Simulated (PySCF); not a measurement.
Isomers of C2H4BN. Isolated molecules, 0 K electronic values unless said otherwise. One relaxed conformer stands for each flexible species; it need not be the lowest. Strings in code marks are SMILES. Quantity: electronic energy of isomers of C2H4BN relative to `C=CB=N` (C–C–B–N torsion 179°). Level 1: PBE-D3(BJ)/def2-TZVP // CAM-B3LYP-D3(BJ)/def2-TZVP (PySCF). Level 2: TPSSh-D3(BJ)/def2-TZVP // CAM-B3LYP-D3(BJ)/def2-TZVP (PySCF).

| case | level 1 (kcal/mol) | level 2 (kcal/mol) |
|---|---|---|
| `CBC#N` | 6.7 | 2.9 |
| `B=NC=C` (B–N–C–C torsion 180°) | 7.4 | 6.2 |
| `BN=C=C` (H–B–N–C torsion 158°) | 11.4 | 9.2 |
| `NC1=CB1` (H–N–C–C torsion 0°) | 23.3 | 23.2 |
| `BNC#C` (H–B–N–C torsion 0°) | 29.9 | 27.1 |
| `BC#CN` | 37.6 | 36.7 |
| `[H]/N=C\B=C` (C–B–C–N torsion 3°) | 47.0 | 48.2 |
| `[H]/B=C/N=C` (B–C–N–C torsion 180°) | 62.7 | withheld |

Q: Fit level 2 = a + b·x to the 7 complete rows by least squares, with x = level 1 in kcal/mol. Give a, b and the rms residual, and predict the withheld value.

A: Means of the 7 rows: x̄ = 23.329, ȳ = 21.929 kcal/mol. Σ(x − x̄)² = 1479.7 and Σ(x − x̄)(y − ȳ) = 1585.4, so b = 1.071 and a = ȳ − b·x̄ = -3.06 kcal/mol. The rms residual is 1.17 kcal/mol. At x = 62.7 the line gives 64.1 kcal/mol, outside the range of the fitted rows. The run for `[H]/B=C/N=C` (B–C–N–C torsion 180°) gave 61.5 kcal/mol, so the line is off by 2.6 kcal/mol, more than twice the rms residual.

Codes: PySCF.
